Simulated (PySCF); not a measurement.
## Finite-field polarisability of Zr⁺ (zirconium, charge +1)

[Kr] 4d2 5s1, high-spin 4F determinant. Calculation: PySCF 2.14, in aug-cc-pVTZ-PP with ECP28MDF; scalar relativity through the core potential. Frozen: 4s2 4p6. Energy changes in a uniform field (μhartree):

```
axis  F (au)        HF       MP2      CCSD   CCSD(T)
   x  0.0016  -100.746   -95.114   -95.267   -95.233
   x  0.0032  -403.121  -380.698  -381.380  -381.260
   y  0.0016  -100.746   -95.114   -95.267   -95.233
   y  0.0032  -403.121  -380.698  -381.380  -381.260
   z  0.0016  -100.710   -95.076   -95.223   -95.188
   z  0.0032  -402.552  -380.102  -380.669  -380.531
```

Derive α along x at CCSD(T) from the two fields.

With ΔE = −αF²/2 − γF⁴/24, α = −(16 ΔE(F) − ΔE(2F))/(6F²) = 74.38 bohr³.

And the mean polarisability at each level?

HF 78.70, MP2 74.29, CCSD 74.41, CCSD(T) 74.38 bohr³.
